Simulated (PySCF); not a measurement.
PySCF input for silicon monosulfide anion (SSi), SMILES [Si]=S (connectivity only; charge and spin as stated), charge -1, multiplicity 2, PBE0/def2-TZVPD. Geometry: PBE0-D3(BJ)/def2-TZVPD. The multiplicity is an assumed one; other spin states were not compared.

```python
import numpy as np
from pyscf import gto, scf, dft, lo
from pyscf.data import radii
from pyscf.prop.polarizability import uks as pol

mol = gto.M(
    atom='''
    Si    0.00000000    0.00000000   -1.08251670
    S     0.00000000    0.00000000    0.94720211
    ''',
    basis='def2-TZVPD',
    charge=-1,
    spin=1,
    max_memory=1600,
    verbose=4,
)
mf = dft.UKS(mol, xc='pbe0').density_fit(auxbasis='def2-universal-jkfit')
mf.grids.level = 3
mf.conv_tol = 1e-10
mf.max_cycle = 100
mf.kernel()
fine, coarse = mf.grids, dft.Grids(mol).set(level=1).build(with_non0tab=True)
for _ in range(3):  # follow internal instabilities
    mf.grids = coarse
    mo, _, stable, _ = mf.stability(return_status=True, nroots=4)
    mf.grids = fine
    if stable:
        break
    mf.kernel(mf.make_rdm1(mo, mf.mo_occ))
mf.analyze()

dm = mf.make_rdm1()
dma, dmb = (dm[0], dm[1]) if dm.ndim == 3 else (dm / 2, dm / 2)
S, Zs, sl = mol.intor('int1e_ovlp'), mol.atom_charges(), mol.aoslice_by_atom()[:, 2:]
def atom_sum(d, blocks=sl):
    return np.array([d[p0:p1].sum() for p0, p1 in blocks])
pop = {'Mulliken': (atom_sum(np.diag(dma @ S)), atom_sum(np.diag(dmb @ S)))}
for name, c in (('lowdin', lo.orth_ao(mol, 'lowdin', pre_orth_ao=None)), ('meta_lowdin', lo.orth_ao(mol, 'meta_lowdin'))):
    c = S @ c
    pop[name] = (atom_sum(np.diag(c.T @ dma @ c)), atom_sum(np.diag(c.T @ dmb @ c)))

for name, (a, b) in pop.items():
    print(name, 'charges', (Zs - a - b).round(4), 'spin', (a - b).round(4))
PS, RS = (dma + dmb) @ S, (dma - dmb) @ S
mayer = np.array([[(PS[a:b, c:d] * PS[c:d, a:b].T + RS[a:b, c:d] * RS[c:d, a:b].T).sum() for c, d in sl] for a, b in sl])
c = S @ lo.orth_ao(mol, 'lowdin', pre_orth_ao=None)
wa, wb = c.T @ dma @ c, c.T @ dmb @ c
wiberg = np.array([[2 * (wa[a:b, e:f]**2 + wb[a:b, e:f]**2).sum() for e, f in sl] for a, b in sl])
for i in range(mol.natm):
    for j in range(i):
        if max(mayer[i, j], wiberg[i, j]) > 0.1:
            print(f'bond order {mol.atom_symbol(j)}{j + 1}-{mol.atom_symbol(i)}{i + 1}: Mayer {mayer[i, j]:.3f}, Wiberg (Lowdin) {wiberg[i, j]:.3f}')
# multipoles about the centre of nuclear charge
Zn = np.array([gto.charge(mol.atom_pure_symbol(i)) for i in range(mol.natm)])
O = Zn @ mol.atom_coords() / Zn.sum()
R = mol.atom_coords() - O
with mol.with_common_orig(O):
    r, rr = mol.intor('int1e_r'), mol.intor('int1e_rr').reshape(3, 3, mol.nao, mol.nao)
dip = (Zs @ R - np.einsum('xij,ij->x', r, dma + dmb)) * 2.541746473
q2 = np.einsum('a,ax,ay->xy', Zs, R, R) - np.einsum('xyij,ij->xy', rr, dma + dmb)
quad = (1.5 * q2 - 0.5 * np.trace(q2) * np.eye(3)) * 1.3450342
print('dipole / D', dip.round(4), 'traceless quadrupole (Buckingham) / D A', quad.round(4))
# charges fitted to the electrostatic potential on shells of 1.4 to 2.0 van der Waals radii
rv = radii.VDW[Zn]
leb = dft.LebedevGrid.MakeAngularGrid(50)[:, :3]
pts = np.vstack([p for s in (1.4, 1.6, 1.8, 2.0) for i in range(mol.natm) for p in [mol.atom_coord(i) + s * rv[i] * leb]
                 for p in [p[(np.linalg.norm(p[:, None] - mol.atom_coords(), axis=2) >= s * rv - 1e-6).all(1)]]])
A = 1 / np.linalg.norm(pts[:, None] - mol.atom_coords(), axis=2)
V = A @ Zs - np.hstack([np.einsum('gij,ij->g', mol.intor('int1e_grids', grids=p), dma + dmb) for p in np.array_split(pts, 40)])
n = mol.natm
esp = np.linalg.solve(np.block([[A.T @ A, np.ones((n, 1))], [np.ones((1, n)), np.zeros((1, 1))]]), np.r_[A.T @ V, mol.charge])[:n]
print('ESP charges', esp.round(4))
p = pol.Polarizability(mf)
p.max_cycle_cphf = 60
try:
    alpha = p.polarizability()
except RuntimeError as err:
    print('polarisability failed:', err)
```

Output:

```
PySCF version 2.14.0

[INPUT] verbose = 4
[INPUT] num. atoms = 2
[INPUT] num. electrons = 31
[INPUT] charge = -1
[INPUT] spin (= nelec alpha-beta = 2S) = 1
[INPUT] symmetry False subgroup None
[INPUT] Mole.unit = angstrom
[INPUT] Symbol           X                Y                Z      unit          X                Y                Z       unit  Magmom
[INPUT]  1 Si     0.000000000000   0.000000000000  -1.082516700000 AA    0.000000000000   0.000000000000  -2.045660088268 Bohr   0.0
[INPUT]  2 S      0.000000000000   0.000000000000   0.947202110000 AA    0.000000000000   0.000000000000   1.789952572510 Bohr   0.0

nuclear repulsion = 58.4000575163808
number of shells = 31
number of NR pGTOs = 141
number of NR cGTOs = 89
basis = def2-TZVPD
ecp = {}


[settings echo left out]
init E= -687.416892315442

WARN: alpha nocc = 16  HOMO -0.105105565539222 >= LUMO -0.105105565539204

  beta  nocc = 15  HOMO = -0.280433811414387  LUMO = -0.105105565539221

WARN: HOMO -0.105105565539222 >= LUMO -0.105105565539221

cycle= 1 E= -687.39866682768  delta_E= 0.0182  |g|= 0.293  |ddm|= 0.911
  alpha nocc = 16  HOMO = 0.106602574812978  LUMO = 0.168595067776445
  beta  nocc = 15  HOMO = 0.0417024162789291  LUMO = 0.151329096148791
  HOMO = 0.106602574813  LUMO = 0.151329096149  gap/eV = 1.21707
cycle= 2 E= -687.148025798786  delta_E= 0.251  |g|= 0.653  |ddm|= 0.981
  alpha nocc = 16  HOMO = 0.0670059955644575  LUMO = 0.148095508258165
  beta  nocc = 15  HOMO = -0.0438264334105954  LUMO = 0.136108294322514
  HOMO = 0.0670059955645  LUMO = 0.136108294323  gap/eV = 1.88037
cycle= 3 E= -687.469078650794  delta_E= -0.321  |g|= 0.0677  |ddm|= 0.62
  alpha nocc = 16  HOMO = 0.0416697837957116  LUMO = 0.137674781362859
  beta  nocc = 15  HOMO = -0.0662215810168117  LUMO = 0.114066274433714
  HOMO = 0.0416697837957  LUMO = 0.114066274434  gap/eV = 1.97001
cycle= 4 E= -687.471872438654  delta_E= -0.00279  |g|= 0.0408  |ddm|= 0.132
  alpha nocc = 16  HOMO = 0.0438238422594139  LUMO = 0.141973512855922
  beta  nocc = 15  HOMO = -0.0648917202027265  LUMO = 0.117830550179608
  HOMO = 0.0438238422594  LUMO = 0.11783055018  gap/eV = 2.01383
cycle= 5 E= -687.473033637348  delta_E= -0.00116  |g|= 0.00378  |ddm|= 0.0404
  alpha nocc = 16  HOMO = 0.0443302413432534  LUMO = 0.143464592664955
  beta  nocc = 15  HOMO = -0.0653875091849585  LUMO = 0.118836150623373
  HOMO = 0.0443302413433  LUMO = 0.118836150623  gap/eV = 2.02741
cycle= 6 E= -687.473051781099  delta_E= -1.81e-05  |g|= 0.00143  |ddm|= 0.00856
  alpha nocc = 16  HOMO = 0.0439030452465765  LUMO = 0.143396650178869
  beta  nocc = 15  HOMO = -0.065507903687213  LUMO = 0.118506490043547
  HOMO = 0.0439030452466  LUMO = 0.118506490044  gap/eV = 2.03006
cycle= 7 E= -687.473054058983  delta_E= -2.28e-06  |g|= 0.000426  |ddm|= 0.00252
  alpha nocc = 16  HOMO = 0.0439050544159336  LUMO = 0.143481878399158
  beta  nocc = 15  HOMO = -0.0654368779412483  LUMO = 0.118523515495149
  HOMO = 0.0439050544159  LUMO = 0.118523515495  gap/eV = 2.03047
cycle= 8 E= -687.473054279038  delta_E= -2.2e-07  |g|= 9.77e-05  |ddm|= 0.000718
  alpha nocc = 16  HOMO = 0.0439111517243873  LUMO = 0.143507012580792
  beta  nocc = 15  HOMO = -0.0654258140071625  LUMO = 0.118538260094468
  HOMO = 0.0439111517244  LUMO = 0.118538260094  gap/eV = 2.03071
cycle= 9 E= -687.473054302766  delta_E= -2.37e-08  |g|= 3.45e-05  |ddm|= 0.000261
  alpha nocc = 16  HOMO = 0.0439136002280556  LUMO = 0.143512966971081
  beta  nocc = 15  HOMO = -0.0654272880219019  LUMO = 0.118546347700647
  HOMO = 0.0439136002281  LUMO = 0.118546347701  gap/eV = 2.03086
cycle= 10 E= -687.473054307994  delta_E= -5.23e-09  |g|= 9.79e-06  |ddm|= 0.000164
  alpha nocc = 16  HOMO = 0.0439127706352842  LUMO = 0.143512542461358
  beta  nocc = 15  HOMO = -0.0654283832308449  LUMO = 0.11854730939335
  HOMO = 0.0439127706353  LUMO = 0.118547309393  gap/eV = 2.03091
cycle= 11 E= -687.473054308552  delta_E= -5.58e-10  |g|= 4.58e-06  |ddm|= 4.79e-05
  alpha nocc = 16  HOMO = 0.0439128758893794  LUMO = 0.143512892917885
  beta  nocc = 15  HOMO = -0.0654278084882974  LUMO = 0.11854849787041
  HOMO = 0.0439128758894  LUMO = 0.11854849787  gap/eV = 2.03094
cycle= 12 E= -687.473054308688  delta_E= -1.36e-10  |g|= 2.56e-06  |ddm|= 2.43e-05
  alpha nocc = 16  HOMO = 0.0439125498580459  LUMO = 0.143512506199518
  beta  nocc = 15  HOMO = -0.0654285335904044  LUMO = 0.118548530066857
  HOMO = 0.043912549858  LUMO = 0.118548530067  gap/eV = 2.03095
cycle= 13 E= -687.473054308711  delta_E= -2.3e-11  |g|= 5.82e-07  |ddm|= 1.05e-05
  alpha nocc = 16  HOMO = 0.0439127160744945  LUMO = 0.143512687955179
  beta  nocc = 15  HOMO = -0.0654283869350138  LUMO = 0.118548698723867
  HOMO = 0.0439127160745  LUMO = 0.118548698724  gap/eV = 2.03095
Extra cycle  E= -687.473054308712  delta_E= -6.82e-13  |g|= 3.89e-07  |ddm|= 1.63e-06
converged SCF energy = -687.473054308712  <S^2> = 0.75739082  2S+1 = 2.0073772
tot grids = 12728
[...]
 ** Mulliken Spin Density (per AO)  **
spin_pop of  0 Si 1s       -0.00000
spin_pop of  0 Si 2s        0.00000
spin_pop of  0 Si 3s        0.01293
spin_pop of  0 Si 4s        0.00100
spin_pop of  0 Si 5s       -0.00027
spin_pop of  0 Si 6s       -0.00009
spin_pop of  0 Si 2px       0.00000
spin_pop of  0 Si 2py       0.00001
spin_pop of  0 Si 2pz       0.00000
spin_pop of  0 Si 3px       0.09614
spin_pop of  0 Si 3py       0.70708
spin_pop of  0 Si 3pz      -0.01052
spin_pop of  0 Si 4px       0.00203
spin_pop of  0 Si 4py       0.01756
spin_pop of  0 Si 4pz      -0.00013
spin_pop of  0 Si 5px       0.00003
spin_pop of  0 Si 5py       0.00036
spin_pop of  0 Si 5pz       0.00003
spin_pop of  0 Si 6px       0.00001
spin_pop of  0 Si 6py       0.00005
spin_pop of  0 Si 6pz      -0.00000
spin_pop of  0 Si 3dxy     -0.00035
spin_pop of  0 Si 3dyz      0.00680
spin_pop of  0 Si 3dz^2     0.00161
spin_pop of  0 Si 3dxz      0.00059
spin_pop of  0 Si 3dx2-y2   -0.00059
spin_pop of  0 Si 4dxy      0.00001
spin_pop of  0 Si 4dyz      0.00819
spin_pop of  0 Si 4dz^2    -0.00015
spin_pop of  0 Si 4dxz      0.00093
spin_pop of  0 Si 4dx2-y2    0.00002
spin_pop of  0 Si 5dxy      0.00000
spin_pop of  0 Si 5dyz      0.00522
spin_pop of  0 Si 5dz^2    -0.00002
spin_pop of  0 Si 5dxz      0.00059
spin_pop of  0 Si 5dx2-y2    0.00000
spin_pop of  0 Si 4f-3     -0.00003
spin_pop of  0 Si 4f-2     -0.00002
spin_pop of  0 Si 4f-1      0.00001
spin_pop of  0 Si 4f+0     -0.00005
spin_pop of  0 Si 4f+1     -0.00005
spin_pop of  0 Si 4f+2     -0.00004
spin_pop of  0 Si 4f+3     -0.00002
spin_pop of  1 S 1s       -0.00000
spin_pop of  1 S 2s        0.00000
spin_pop of  1 S 3s        0.00170
spin_pop of  1 S 4s        0.00001
spin_pop of  1 S 5s        0.00019
spin_pop of  1 S 6s        0.00014
spin_pop of  1 S 2px      -0.00000
spin_pop of  1 S 2py       0.00001
spin_pop of  1 S 2pz      -0.00000
spin_pop of  1 S 3px       0.00166
spin_pop of  1 S 3py       0.14358
spin_pop of  1 S 3pz      -0.00568
spin_pop of  1 S 4px      -0.00021
spin_pop of  1 S 4py      -0.00028
spin_pop of  1 S 4pz      -0.00003
spin_pop of  1 S 5px       0.00036
spin_pop of  1 S 5py       0.00307
spin_pop of  1 S 5pz       0.00027
spin_pop of  1 S 6px       0.00030
spin_pop of  1 S 6py       0.00258
spin_pop of  1 S 6pz      -0.00002
spin_pop of  1 S 7px       0.00007
spin_pop of  1 S 7py       0.00064
spin_pop of  1 S 7pz      -0.00002
spin_pop of  1 S 3dxy     -0.00002
spin_pop of  1 S 3dyz      0.00001
spin_pop of  1 S 3dz^2     0.00007
spin_pop of  1 S 3dxz     -0.00018
spin_pop of  1 S 3dx2-y2   -0.00004
spin_pop of  1 S 4dxy     -0.00000
spin_pop of  1 S 4dyz      0.00027
spin_pop of  1 S 4dz^2     0.00002
spin_pop of  1 S 4dxz      0.00003
spin_pop of  1 S 4dx2-y2   -0.00000
spin_pop of  1 S 5dxy     -0.00000
spin_pop of  1 S 5dyz      0.00224
spin_pop of  1 S 5dz^2     0.00008
spin_pop of  1 S 5dxz      0.00023
spin_pop of  1 S 5dx2-y2   -0.00000
spin_pop of  1 S 4f-3     -0.00001
spin_pop of  1 S 4f-2     -0.00000
spin_pop of  1 S 4f-1      0.00014
spin_pop of  1 S 4f+0     -0.00001
spin_pop of  1 S 4f+1      0.00000
spin_pop of  1 S 4f+2     -0.00000
spin_pop of  1 S 4f+3     -0.00001
 ** Mulliken Spin Density (per atom)  **
spin density of  0 Si =      0.84887
spin density of  1 S =      0.15113
 ** Mulliken pop alpha/beta on meta-lowdin orthogonal AOs **
 ** Mulliken pop       alpha | beta **
pop of  0 Si 1s        0.99999 | 0.99999
pop of  0 Si 2s        0.99987 | 0.99987
pop of  0 Si 3s        0.89531 | 0.88237
pop of  0 Si 4s        0.01667 | 0.01568
pop of  0 Si 5s        0.00046 | 0.00072
pop of  0 Si 6s        0.00013 | 0.00022
pop of  0 Si 2px       0.99993 | 0.99993
pop of  0 Si 2py       0.99995 | 0.99994
pop of  0 Si 2pz       0.99995 | 0.99995
pop of  0 Si 3px       0.29595 | 0.19981
pop of  0 Si 3py       0.88205 | 0.17498
pop of  0 Si 3pz       0.43953 | 0.45005
pop of  0 Si 4px       0.00208 | 0.00006
pop of  0 Si 4py       0.01762 | 0.00007
pop of  0 Si 4pz       0.00242 | 0.00255
pop of  0 Si 5px       0.00011 | 0.00008
pop of  0 Si 5py       0.00047 | 0.00011
pop of  0 Si 5pz       0.00032 | 0.00030
pop of  0 Si 6px       0.00001 | 0.00001
pop of  0 Si 6py       0.00006 | 0.00001
pop of  0 Si 6pz       0.00003 | 0.00003
pop of  0 Si 3dxy      0.00015 | 0.00050
pop of  0 Si 3dyz      0.01316 | 0.00637
pop of  0 Si 3dz^2     0.00573 | 0.00412
pop of  0 Si 3dxz      0.00663 | 0.00603
pop of  0 Si 3dx2-y2    0.00027 | 0.00086
pop of  0 Si 4dxy      0.00002 | 0.00001
pop of  0 Si 4dyz      0.00821 | 0.00001
pop of  0 Si 4dz^2     0.00033 | 0.00048
pop of  0 Si 4dxz      0.00094 | 0.00001
pop of  0 Si 4dx2-y2    0.00003 | 0.00001
pop of  0 Si 5dxy      0.00000 | 0.00000
pop of  0 Si 5dyz      0.00533 | 0.00011
pop of  0 Si 5dz^2     0.00009 | 0.00011
pop of  0 Si 5dxz      0.00067 | 0.00008
pop of  0 Si 5dx2-y2    0.00000 | 0.00000
pop of  0 Si 4f-3      0.00000 | 0.00003
pop of  0 Si 4f-2      0.00000 | 0.00003
pop of  0 Si 4f-1      0.00028 | 0.00027
pop of  0 Si 4f+0      0.00036 | 0.00041
pop of  0 Si 4f+1      0.00016 | 0.00021
pop of  0 Si 4f+2      0.00001 | 0.00005
pop of  0 Si 4f+3      0.00000 | 0.00003
pop of  1 S 1s        0.99999 | 0.99999
pop of  1 S 2s        0.99987 | 0.99987
pop of  1 S 3s        0.89910 | 0.89741
pop of  1 S 4s        0.00627 | 0.00627
pop of  1 S 5s        0.00249 | 0.00230
pop of  1 S 6s        0.00103 | 0.00089
pop of  1 S 2px       0.99995 | 0.99995
pop of  1 S 2py       0.99996 | 0.99995
pop of  1 S 2pz       0.99995 | 0.99995
pop of  1 S 3px       0.78998 | 0.78832
pop of  1 S 3py       0.95526 | 0.81168
pop of  1 S 3pz       0.72137 | 0.72705
pop of  1 S 4px       0.00211 | 0.00233
pop of  1 S 4py       0.00275 | 0.00303
pop of  1 S 4pz       0.00056 | 0.00059
pop of  1 S 5px       0.00044 | 0.00008
pop of  1 S 5py       0.00319 | 0.00012
pop of  1 S 5pz       0.00062 | 0.00035
pop of  1 S 6px       0.00030 | 0.00000
pop of  1 S 6py       0.00259 | 0.00001
pop of  1 S 6pz       0.00017 | 0.00019
pop of  1 S 7px       0.00010 | 0.00003
pop of  1 S 7py       0.00067 | 0.00003
pop of  1 S 7pz       0.00004 | 0.00006
pop of  1 S 3dxy      0.00001 | 0.00003
pop of  1 S 3dyz      0.00270 | 0.00268
pop of  1 S 3dz^2     0.00582 | 0.00575
pop of  1 S 3dxz      0.00239 | 0.00257
pop of  1 S 3dx2-y2    0.00001 | 0.00005
pop of  1 S 4dxy      0.00000 | 0.00000
pop of  1 S 4dyz      0.00027 | 0.00000
pop of  1 S 4dz^2     0.00008 | 0.00006
pop of  1 S 4dxz      0.00003 | 0.00000
pop of  1 S 4dx2-y2    0.00000 | 0.00001
pop of  1 S 5dxy      0.00000 | 0.00000
pop of  1 S 5dyz      0.00256 | 0.00033
pop of  1 S 5dz^2     0.00018 | 0.00010
pop of  1 S 5dxz      0.00048 | 0.00025
pop of  1 S 5dx2-y2    0.00000 | 0.00001
pop of  1 S 4f-3      0.00000 | 0.00001
pop of  1 S 4f-2      0.00000 | 0.00000
pop of  1 S 4f-1      0.00041 | 0.00027
pop of  1 S 4f+0      0.00075 | 0.00075
pop of  1 S 4f+1      0.00023 | 0.00023
pop of  1 S 4f+2      0.00000 | 0.00001
pop of  1 S 4f+3      0.00000 | 0.00001
In total            16.00000 | 15.00000
 [note: PySCF takes these on meta-Lowdin orbitals]
 ** Mulliken atomic charges   ( Nelec_alpha | Nelec_beta ) **
charge of  0Si =     -0.34173  (     7.59530      6.74643 )
charge of  1S =     -0.65827  (     8.40470      8.25357 )

WARN: System has nonzero charge -1; the dipole moment is origin-dependent.
Location of origin: [0. 0. 0.]

Dipole moment(X, Y, Z, Debye): -0.00000, -0.00000,  0.56201
Mulliken charges [-0.3673 -0.6327] spin [0.8381 0.1619]
lowdin charges [-0.465 -0.535] spin [0.7452 0.2548]
meta_lowdin charges [-0.3417 -0.6583] spin [0.8489 0.1511]
bond order Si1-S2: Mayer 2.007, Wiberg (Lowdin) 3.601
dipole / D [-0.    -0.     0.562] traceless quadrupole (Buckingham) / D A [[ 7.2004  2.2779  0.    ]
 [ 2.2779  1.2297  0.    ]
 [ 0.      0.     -8.43  ]]
ESP charges [-0.5142 -0.4858]
Isotropic polarizability 90.9111559009
Polarizability anisotropy 36.0664273661
```

The run converged. The unpaired electron occupies one of the two π* orbitals, at an arbitrary angle in the xy plane, so the density is not cylindrical and the quadrupole and polarizability tensors have xy elements. The printed anisotropy uses only the diagonal elements; it leaves out α_xy = -7.80 bohr³ and so is lower than that of the full tensor.
